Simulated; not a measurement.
## Energy profile

The step: CH₆O₂Si ([CH3][SiH]([OH])[OH]) → CH₄OSi ([CH3][SiH][O]) + H₂O (still joined by a long Si–O bond); bonds formed: O2–H4; bonds broken: O3–H4; bonds weakened to dative contacts: Si1–O2 (atoms numbered as in the saddle structure below).

Si1  (-0.399, -0.048, -0.506)
O2  (1.376, 0.580, -0.742)
O3  (-0.037, -1.150, -1.547)
H4  (1.258, -0.237, -1.407)
H5  (-1.198, 1.149, -0.901)
C6  (-0.583, -0.370, 1.305)
H7  (1.484, 1.401, -1.236)
H8  (-0.475, 0.550, 1.885)
H9  (0.154, -1.099, 1.645)
H10  (-1.579, -0.776, 1.505)
(Å)

Electronic energies by CCSD(T) at an estimated basis limit (MP2 extrapolated from triple and quadruple zeta, plus CCSD(T) − MP2 in triple zeta), on PBE0-D4/def2-TZVP structures; CH$_{6}$O$_{2}$Si, closed shell; no counterpoise correction. Basis: def2-TZVPP and def2-QZVPP; cores frozen in the correlated methods. Extrapolation: Hartree–Fock as exp(−7.88 √X), correlation as X^−2.97.

Problem. Give the profile in eV, counted from the start structure. (To be estimated.)

Solution. The calculation gives:
```json
{"point": "start structure", "eV": "0.000"}
{"point": "saddle", "eV": "2.285"}
{"point": "end structure", "eV": "2.209"}
{"point": "separated: CH$_{4}$OSi (linked as [CH3][SiH][O]; Si1, O3, H5, C6, H8, H9, H10; singlet) + H$_{2}$O (O2, H4, H7; singlet)", "eV": "3.003"}
```

No T1 diagnostic of these runs exceeds 0.019.

For scale, one of the runs: CCSD(T)/def2-TZVPP, 219 basis functions, launched by `dft run in.yaml --threads 4 --pin off --events-out ev --progress --plain --max-ram 9574MiB`. Hardware: 4 CPU threads of an Intel Xeon, shared host. Wall time 47 s; peak host memory 3.4 GiB.
